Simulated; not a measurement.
`CC1=CC(C)=[O+][B-](O)(O)O1`, charge 0, multiplicity 1.

Task: Give a relaxed structure at PBE0-D4/def2-TZVP. (Best estimate.)

Result: the program gave:
```xyz
19

C    -1.424   -0.205   -2.341
C    -0.576   -0.113   -1.123
C    -1.109    0.125    0.138
C    -0.267    0.023    1.238
C    -0.774    0.080    2.635
O     0.990   -0.159    1.113
B     1.722    0.074   -0.230
O     2.844   -0.760   -0.328
O     2.000    1.446   -0.345
O     0.674   -0.298   -1.304
H    -2.485   -0.145   -2.106
H    -1.212   -1.140   -2.862
H    -1.154    0.609   -3.018
H    -2.170    0.274    0.268
H    -0.349    0.959    3.126
H    -1.860    0.132    2.675
H    -0.423   -0.795    3.185
H     2.636   -1.690   -0.246
H     2.939    1.582   -0.473
```
Point group Cs.
This is one stationary point; other conformers may exist.

Wall time of a run on this molecule (19 atoms): PBE0-D4/def2-TZVP relaxation, 55 s. It ran on one NVIDIA H100 GPU, with 5 threads of AMD EPYC 7R13. The host and GPU were shared, so the time is rough. The program was a development build.
